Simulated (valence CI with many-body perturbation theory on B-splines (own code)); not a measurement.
The numbers below are computed, except where a source is named.
**Level structure of Cm⁸³⁺**

Level of theory: valence CI with perturbative core correlation (CI+MBPT): three valence electrons over a frozen Dirac-Fock core [Ne], radial functions for each j: 11 s, 11 p, 10 d, 8 f, 5 g, 2 h, with the one-electron correlation potential Σ1 (screened to all orders), the two-electron term Σ2, the three-electron term Σ3, Breit, model QED; selected single and double excitations, second order for the rest, scaled by the run's own slope (own B-spline code, finite nucleus).

The last digits are not significant, and no measured levels were compared; by estimate large intervals hold to a few tenths of a per cent, small ones and those within an open d or f shell to about a per cent.

Levels 46 to 90 of 157, with energies above the lowest level, (3s^2 3p1/2) J=1/2. "Leading %" is the weight of the configuration and term that name the level; weights of strongly mixed levels are sums over their largest components and can fall short, so below about 35 % the name and the second component can differ from the true leading terms, or belong to a minority configuration. In the jj column 3d3/2^4 stands for four electrons in 3d with j = 3/2.

```csv
No.,Configuration,Term,J,E (Ry),Leading %,Second component,g,Leading jj
46,3s3p3d,²P°,1/2,255.93,82,9 % 3s3p3d ⁴D°,0.743,3s 3p3/2 3d5/2 (98 %)
47,3s3d²,⁴F,3/2,256.45,41,21 % 3p²3d ²D,0.794,3s 3d3/2^2 (50 %)
48,3s3p3d,²P°,3/2,257.15,72,10 % 3s3p3d ⁴P°,1.288,3s 3p3/2 3d5/2 (100 %)
49,3s3p3d,²D°,5/2,257.32,61,22 % 3s3p3d ²F°,1.109,3s 3p3/2 3d5/2 (98 %)
50,3s3d²,⁴F,5/2,257.94,28,18 % 3s3d² ²D,1.056,3s 3d3/2^2 (64 %)
51,3s3d²,⁴P,1/2,259.78,41,26 % 3s3d² ²S,2.038,3s 3d3/2^2 (75 %)
52,3p²3d,⁴D,7/2,271.30,48,29 % 3p²3d ⁴F,1.285,3p1/2 3p3/2 3d5/2 (95 %)
53,3p²3d,²G,9/2,271.79,55,29 % 3p²3d ⁴F,1.156,3p1/2 3p3/2 3d5/2 (84 %)
54,3p3d²,⁴G°,5/2,271.92,50,37 % 3p3d² ²F°,0.735,3p1/2 3d3/2^2 (100 %)
55,3p²3d,²P,3/2,272.44,50,19 % 3p²3d ⁴P,1.306,3p1/2 3p3/2 3d5/2 (92 %)
56,3p²3d,²D,5/2,272.70,38,16 % 3p²3d ²F,1.106,3p1/2 3p3/2 3d5/2 (84 %)
57,3p²3d,²F,7/2,273.55,34,31 % 3s3d² ⁴F,1.154,3p1/2 3p3/2 3d5/2 (56 %)
58,3p²3d,⁴P,5/2,274.14,44,28 % 3p²3d ²F,1.261,3p1/2 3p3/2 3d5/2 (92 %)
59,3p²3d,²P,1/2,275.03,38,32 % 3p²3d ²S,1.237,3p1/2 3p3/2 3d5/2 (75 %)
60,3s3d²,⁴F,5/2,275.37,56,19 % 3s3d² ⁴P,1.124,3s 3d3/2 3d5/2 (97 %)
61,3p²3d,²D,3/2,275.60,50,15 % 3p²3d ⁴D,0.971,3p1/2 3p3/2 3d5/2 (85 %)
62,3s3d²,⁴F,7/2,275.98,48,23 % 3p²3d ²F,1.115,3s 3d3/2 3d5/2 (66 %)
63,3s3d²,⁴P,3/2,276.09,79,10 % 3s3d² ²D,1.488,3s 3d3/2 3d5/2 (99 %)
64,3p3d²,²P°,1/2,276.57,49,36 % 3p3d² ⁴D°,0.630,3p1/2 3d3/2^2 (100 %)
65,3p3d²,²D°,3/2,276.64,43,32 % 3p3d² ⁴F°,0.785,3p1/2 3d3/2^2 (99 %)
66,3s3d²,²G,9/2,277.39,61,24 % 3s3d² ⁴F,1.152,3s 3d3/2 3d5/2 (84 %)
67,3s3d²,²G,7/2,278.08,60,21 % 3s3d² ²F,0.978,3s 3d3/2 3d5/2 (84 %)
68,3s3d²,²F,5/2,278.12,42,26 % 3s3d² ⁴P,1.126,3s 3d3/2 3d5/2 (78 %)
69,3s3d²,²P,3/2,278.90,36,21 % 3s3d² ²D,1.083,3s 3d3/2 3d5/2 (76 %)
70,3s3d²,²P,1/2,279.79,48,25 % 3s3d² ⁴P,1.247,3s 3d3/2 3d5/2 (73 %)
71,3p3d²,⁴G°,7/2,292.99,53,16 % 3p3d² ²G°,0.995,3p1/2 3d3/2 3d5/2 (100 %)
72,3p3d²,²D°,5/2,293.30,24,23 % 3p3d² ⁴F°,1.042,3p1/2 3d3/2 3d5/2 (100 %)
73,3p3d²,⁴D°,3/2,293.99,41,19 % 3p3d² ²D°,1.132,3p1/2 3d3/2 3d5/2 (100 %)
74,3p3d²,⁴P°,1/2,294.35,50,28 % 3p3d² ⁴D°,1.759,3p1/2 3d3/2 3d5/2 (100 %)
75,3p3d²,²H°,9/2,294.46,56,31 % 3p3d² ²G°,0.990,3p1/2 3d3/2 3d5/2 (100 %)
76,3s3d²,⁴F,9/2,295.01,74,26 % 3s3d² ²G,1.251,3s 3d5/2^2 (99 %)
77,3s3d²,²D,5/2,296.62,50,42 % 3s3d² ⁴P,1.322,3s 3d5/2^2 (99 %)
78,3p3d²,²D°,5/2,297.13,28,17 % 3p3d² ⁴D°,1.124,3p1/2 3d3/2 3d5/2 (100 %)
79,3s3d²,²F,7/2,297.45,63,20 % 3s3d² ²G,1.086,3s 3d5/2^2 (98 %)
80,3p3d²,²F°,7/2,297.67,50,29 % 3p3d² ²G°,1.083,3p1/2 3d3/2 3d5/2 (99 %)
81,3s3d²,²P,3/2,298.04,44,43 % 3s3d² ²D,1.057,3s 3d5/2^2 (98 %)
82,3p3d²,²P°,3/2,298.27,34,24 % 3p3d² ⁴D°,1.321,3p1/2 3d3/2 3d5/2 (100 %)
83,3s3d²,²S,1/2,299.93,63,21 % 3s3d² ⁴P,1.901,3s 3d5/2^2 (98 %)
84,3p3d²,⁴D°,7/2,315.11,40,28 % 3p3d² ²F°,1.227,3p1/2 3d5/2^2 (100 %)
85,3p3d²,²G°,9/2,315.71,36,26 % 3p3d² ⁴G°,1.111,3p1/2 3d5/2^2 (100 %)
86,3p3d²,²P°,3/2,316.34,30,24 % 3p3d² ²D°,1.299,3p1/2 3d5/2^2 (100 %)
87,3p3d²,²F°,5/2,316.68,39,28 % 3p3d² ²D°,1.073,3p1/2 3d5/2^2 (100 %)
88,3p3d²,²P°,1/2,319.28,70,21 % 3p3d² ⁴D°,0.631,3p1/2 3d5/2^2 (99 %)
89,3p³,²P°,3/2,329.96,50,28 % 3p³ ²D°,1.301,3p3/2^3 (99 %)
90,3p²3d,²D,3/2,349.77,31,27 % 3p²3d ⁴P,1.151,3p3/2^2 3d3/2 (100 %)
```

Time and hardware: the run behind this took 1.7 min of wall time on one thread of Arm Neoverse N1. The host was shared with other jobs, which can slow a run.
